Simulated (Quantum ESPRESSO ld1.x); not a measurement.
The run below uses ld1.x (Quantum ESPRESSO 7.5).

```
 &input
    zed=84.0,
    iswitch=1,
    rel=1,
    dft='SLA-VWN',
    config='[Hg] 6p2',
    verbosity='high',
    prefix='ld1',
    max_out_wfc=37,
    file_charge='ld1.rho',
 /
```

Command: `OMP_NUM_THREADS=1 ld1.x < ld1.in > ld1.out`

Standard output:

```
     Program LD1 v.7.5 starts

     --------------------------- All-electron run ----------------------------

     scalar relativistic calculation

     atomic number is 84.00
     dft =SLA-VWN   lsd =0 sic =0 latt =0  beta=0.20 tr2=1.0E-14
     Exchange-correlation= SLA-VWN
                           (   1   2   0   0   0   0   0)
     mesh =2131 r(mesh) = 100.40211 a.u. xmin = -8.00 dx = 0.00800
     1 Ry =  13.60569312 eV, c = 137.03599908

     n l     nl                  e(Ry)          e(Ha)          e(eV)
     1 0     1S 1( 2.00)   -6852.785598265   -3426.392799132 -93236.8978877
     2 0     2S 1( 2.00)   -1238.010188630    -619.005094315 -16843.9867096
     2 1     2P 1( 6.00)   -1056.342800033    -528.171400017 -14372.2759699
     3 0     3S 1( 2.00)    -301.471160446    -150.735580223  -4101.7240945
     3 1     3P 1( 6.00)    -249.775815085    -124.887907542  -3398.3730896
     4 0     4S 1( 2.00)     -71.099046726     -35.549523363   -967.3518111
     4 1     4P 1( 6.00)     -54.165768119     -27.082884060   -736.9628188
     3 2     3D 1(10.00)    -198.656360913     -99.328180457  -2702.8574835
     5 0     5S 1( 2.00)     -14.007767342      -7.003883671   -190.5853838
     5 1     5P 1( 6.00)      -9.165880689      -4.582940345   -124.7081599
     4 2     4D 1(10.00)     -35.079556504     -17.539778252   -477.2816807
     6 0     6S 1( 2.00)      -2.525158224      -1.262579112    -34.3565279
     5 2     5D 1(10.00)      -3.795658298      -1.897829149    -51.6425620
     4 3     4F 1(14.00)     -14.111937483      -7.055968742   -192.0026908
     6 1     6P 1( 2.00)      -1.578800239      -0.789400119    -21.4806716

     final scf error:  1.5E-15 reached in  23 iterations

     Etot =  -44360.113724 Ry,  -22180.056862 Ha, -603550.094224 eV

     Ekin =   50509.740974 Ry,   25254.870487 Ha,  687220.035419 eV
     Encl = -110952.263994 Ry,  -55476.131997 Ha,-1509582.455210 eV
     Eh   =   16863.638545 Ry,    8431.819273 Ha,  229441.490982 eV
     Exc  =    -781.229249 Ry,    -390.614624 Ha,  -10629.165416 eV

     normalization and overlap integrals

     s(1S/1S) =  1.000000  <r> =   0.0155  <r2> =    0.0003  r(max) =   0.0095
     s(1S/2S) = -0.043258
     s(1S/3S) = -0.018970
     s(1S/4S) = -0.009488
     s(1S/5S) = -0.004471
     s(1S/6S) = -0.001744
     s(2S/2S) =  1.000000  <r> =   0.0654  <r2> =    0.0051  r(max) =   0.0553
     s(2S/3S) = -0.012309
     s(2S/4S) = -0.005861
     s(2S/5S) = -0.002732
     s(2S/6S) = -0.001063
     s(2P/2P) =  1.000000  <r> =   0.0597  <r2> =    0.0044  r(max) =   0.0464
     s(2P/3P) = -0.009504
     s(2P/4P) = -0.004297
     s(2P/5P) = -0.001876
     s(2P/6P) = -0.000644
     s(3S/3S) =  1.000000  <r> =   0.1688  <r2> =    0.0326  r(max) =   0.1565
     s(3S/4S) = -0.004307
     s(3S/5S) = -0.001935
     s(3S/6S) = -0.000748
     s(3P/3P) =  1.000000  <r> =   0.1712  <r2> =    0.0340  r(max) =   0.1565
     s(3P/4P) = -0.003587
     s(3P/5P) = -0.001510
     s(3P/6P) = -0.000515
     s(4S/4S) =  1.000000  <r> =   0.3703  <r2> =    0.1547  r(max) =   0.3483
     s(4S/5S) = -0.001382
     s(4S/6S) = -0.000524
     s(4P/4P) =  1.000000  <r> =   0.3957  <r2> =    0.1778  r(max) =   0.3713
     s(4P/5P) = -0.001099
     s(4P/6P) = -0.000368
     s(3D/3D) =  1.000000  <r> =   0.1552  <r2> =    0.0282  r(max) =   0.1271
     s(3D/4D) = -0.002631
     s(3D/5D) = -0.000907
     s(5S/5S) =  1.000000  <r> =   0.8083  <r2> =    0.7315  r(max) =   0.7506
     s(5S/6S) = -0.000322
     s(5P/5P) =  1.000000  <r> =   0.9199  <r2> =    0.9531  r(max) =   0.8396
     s(5P/6P) = -0.000218
     s(4D/4D) =  1.000000  <r> =   0.4145  <r2> =    0.1982  r(max) =   0.3743
     s(4D/5D) = -0.000728
     s(6S/6S) =  1.000000  <r> =   1.9678  <r2> =    4.3361  r(max) =   1.7527
     s(5D/5D) =  1.000000  <r> =   1.1692  <r2> =    1.5722  r(max) =   0.9932
     s(4F/4F) =  1.000000  <r> =   0.4290  <r2> =    0.2191  r(max) =   0.3346
     s(6P/6P) =  1.000000  <r> =   2.4687  <r2> =    6.8490  r(max) =   2.1580

     ------------------------ End of All-electron run ------------------------
```

Run on one thread of a shared host, so times are rough (Intel(R) Xeon(R) Processor @ 2.60GHz): 0.76 s of CPU time, 0.79 s wall, 23 iterations on 2131 mesh points.
